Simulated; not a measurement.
The numbers below are computed, except where a source is named.
Polarisability of the hassium ion Hs4+, [Rn] 5f14 6d4, at imaginary frequency. Code: a radial shooting solver on a logarithmic mesh with Libxc functionals. Model: scalar-relativistic Kohn-Sham, PBE, spin-polarised, spherical densities, finite nucleus; open shells are filled with parallel spins first (spin-orbit coupling, left out, can overturn this in heavy ions); Fermi nuclear charge, rms radius 5.97 fm (estimated from 0.836 A^(1/3) + 0.57 fm). Response by self-consistent Sternheimer equations with the Hartree and adiabatic LDA kernel, the relativistic mass of each level held fixed and spin-orbit coupling left out.

| w (hartree) | alpha1(iw) (bohr^3) |
|---|---|
| 0.00266 | 7.184 |
| 0.0143 | 7.182 |
| 0.0360 | 7.171 |
| 0.0697 | 7.137 |
| 0.118 | 7.052 |
| 0.186 | 6.874 |
| 0.280 | 6.541 |
| 0.413 | 5.999 |
| 0.605 | 5.227 |
| 0.892 | 4.262 |
| 1.35 | 3.185 |
| 2.12 | 2.111 |
| 3.59 | 1.181 |
| 6.94 | 0.5010 |
| 17.5 | 0.1199 |

Static values: alpha1 = 7.184 bohr^3 (1.065 angstrom^3; uncoupled 11.32). C6 = 47.17, triple-dipole C9 = 226.6 atomic units. One-pole (London) frequency 4 C6 / (3 alpha1^2) = 1.219 hartree, against 1.673 for minus the highest occupied eigenvalue.

Time and hardware: the run behind this took 4 s (wall time) on one thread (processor not recorded).
